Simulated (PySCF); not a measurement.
H$_{3}$P, charge +1, doublet, at a GFN2-xTB geometry (a state made from the parent by changing its charge; the spin is typed, not shown lowest).

PySCF was given this input:
```python
from pyscf import gto, scf

mol = gto.M(
    atom='''
P    -0.000222    0.001347    0.057382
H    -0.015841    1.336474   -0.318500
H     1.173150   -0.663556   -0.266960
H    -1.153980   -0.693119   -0.275269
''',
    basis='sto-3g',
    charge=1,
    spin=1,
    verbose=4,
)

mf = scf.UHF(mol)
mf.kernel()
```

Question: Give the Mulliken (on the basis functions themselves) charges in atom order at the level PySCF with HF/STO-3G.

Answer: P1 0.73, H2 0.09, H3 0.09, H4 0.09

Question: What is the computed HOMO energy (HF/STO-3G)?

Answer: -18.62 eV

Question: What nuclear repulsion energy does HF/STO-3G give?

Answer: 17.8494 Eh

Question: Give the total energy at the level HF/STO-3G.

Answer: -338.395059 Ha

Question: Give the <S^2> at the level HF/STO-3G.

Answer: 0.757

These values belong to the state on which the SCF converged, which isn't shown to be the lowest.
